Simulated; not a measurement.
Reactions of GeH7NO2Si, SMILES `O[SiH2][NH][GeH2][OH]`.

Isolated molecules relaxed with PBE0-D4/def2-TZVP; ΔE leaves out vibrations. CBS: MP2 limit from def2 TZ/QZ plus the TZ coupled-cluster correction, frozen cores. This one scheme is used for every species, atoms too. No spin–orbit coupling; open shells (•) take unrestricted orbitals. Spin–orbit coupling would lower the free atoms: a little for O, Si; clearly for Ge. Bonds to Ge are less sure, by a few kJ/mol each and by 10 to 20 or more in all where they break to atoms, as the def2 sets lack core-valence functions. Scalar relativity is left out up to krypton. One conformer a species, not always the lowest.

(1) Order these by ΔE at CCSD(T)/CBS, lowest first. (An estimate is asked.)
A. `O[SiH2][NH][GeH2][OH]` + `N[Si](O)(F)F` → `O[SiH2]N[Si](O)(F)F` + `[NH2][GeH2][OH]`
B. `O[SiH2][NH][GeH2][OH]` → `[NH2][GeH2][OH]` + `O[SiH]`
C. `O[SiH2][NH][GeH2][OH]` → `[NH][GeH2][OH]`• + `O[SiH2]`•
D. `O[SiH2][NH][GeH2][OH]` + `BN` → `NB[SiH2]O` + `[NH2][GeH2][OH]`
E. `O[SiH2][NH][GeH2][OH]` → Ge• + 7 H• + N• + 2 O• + Si•
F. `O[SiH2][NH][GeH2][OH]` + CH₃NH₂ → `CN[SiH2]O` + `[NH2][GeH2][OH]`
G. `O[SiH2][NH][GeH2][OH]` → `[OH][GeH2]`• + `[NH][SiH2]O`•

Largest T1 diagnostic: 0.016, for `O[SiH]`.

## Answers

(1) A (+13.4 kJ/mol), F (+21.4 kJ/mol), D (+115.6 kJ/mol), B (+273.3 kJ/mol), G (+439.9 kJ/mol), C (+510.7 kJ/mol), E (+4103.5 kJ/mol).

Wall times of runs on species here (4 to 12 atoms): PBE0-D4/def2-TZVP relaxation (13 runs), 2.1 to 45 s each on 2 to 4 threads, plus one NVIDIA H100 GPU for 2 of the runs; PBE0-D4/def2-TZVP vibrational analysis (11 runs), 6 s to 2.4 min each on 2 to 4 threads. They ran on various AMD EPYC and Arm Neoverse processors (where recorded). Some hosts and some GPUs were shared, so the times are rough. The program was a development build.
